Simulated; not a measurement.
Consider the redistribution: `CN([SiH2]O)[SiH2]Cl` + `[AlH2][SiH2]Cl` → `O[SiH2][AlH2]` + `CN([SiH2]Cl)[SiH2]Cl`.

Isolated molecules relaxed with PBE0-D4/def2-TZVP; ΔE leaves out vibrations. CCSD(T)/CBS adds triple-zeta CCSD(T) − MP2 to the extrapolated MP2 energy (def2 sets, frozen cores). DFT in def2-TZVPP. One conformer a species, not always the lowest.

| level | ΔE (eV) |
| --- | --- |
| PBE0 | 0.09 |
| HF/def2-TZVPP | 0.08 |

(1) What does CCSD(T)/CBS give? (Estimate.)

Largest T1 diagnostic among the species: 0.012.

## Answers

(1) The calculation gave: +0.09 eV. The listed levels differ from it by 0.00, -0.01 eV.

CCSD(T)/CBS has its own doubt, a few kJ/mol and more with outer-core shells, so smaller differences from it don't rank the levels.

Wall times of runs on species here: PBE0-D4/def2-TZVP vibrational analysis (2 runs), 69 s to 1.9 min each. They ran on 2 threads of Arm Neoverse N1 or Arm Neoverse V1. Shared hosts; development build.
